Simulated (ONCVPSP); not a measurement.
## How hard is this Nd (Z = 60) ONCV potential?

Nd, optimised norm-conserving Vanderbilt (ONCV), made with ONCVPSP 4.0.1 (PW91, scalar-relativistic). Core [Kr] 4d10, reference 4f4 5s2 5p6 6s2. Waves: 5s+6s: rc 2.50 bohr, ncon 5, nbas 8, qcut 4.7 1/bohr, 2 projectors; 5p: rc 2.50 bohr, ncon 4, nbas 7, qcut 4.6 1/bohr, 2 projectors, debl 2 Ha; d scattering state at 0.15 Ha: rc 2.35 bohr, ncon 3, nbas 7, qcut 4.7 1/bohr, 1 projector; 4f: rc 1.20 bohr, ncon 3, nbas 8, qcut 14.9 1/bohr, 2 projectors, debl 1.7 Ha. Local part: polynomial inside 0.90 bohr (lpopt 5, dvloc0 -1 Ha). Core correction: none.

In the d channel the program set the typed energies aside and used 0.050 Ha.

For each optimised wave give the share of its norm inside rc, the residual kinetic energy above qcut (Ha) and the cutoffs (Ha) for errors of 10, 1, 0.1 and 0.01 mHa per electron.

| wave | norm inside rc | residual KE | 10 mHa | 1 mHa | 0.1 mHa | 0.01 mHa |
| --- | --- | --- | --- | --- | --- | --- |
| 5s | 0.967 | 9.4e-05 | 6.5 | 8.9 | 11.8 | 25.4 |
| 6s | 0.074 | 4.6e-05 | 3.1 | 8.0 | 10.4 | 18.0 |
| 5p | 0.894 | 6.2e-06 | 4.2 | 5.5 | 6.8 | 9.5 |
| p projector 2 | 0.176 | 1.7e-04 | 4.4 | 5.8 | 12.2 | 29.6 |
| d projector 1 | 0.060 | 3.0e-07 | 3.1 | 5.2 | 7.1 | 8.7 |
| 4f | 0.669 | 1.1e-04 | 76.0 | 89.0 | 143.5 | not reached |
| f projector 2 | 0.137 | 1.8e-06 | 74.1 | 87.5 | 97.6 | 105.3 |

The occupied waves need 89 Ha and 144 Ha for 1 and 0.1 mHa. Note: ghosts flagged at negative energy: s at -305.5 eV, p at -56.1 eV (a further GHOST(-) flag falls on a real empty level of the atom); GHOST(+) flagged for d at 15.8 eV. A true bound ghost makes a file unfit for plane-wave use. Tests left out (the all-electron energies of this program are off by 10 to 40 meV for near-neutral 4f atoms).

The ONCVPSP run behind this needed 7.2 s of wall time on one thread (processor not recorded).
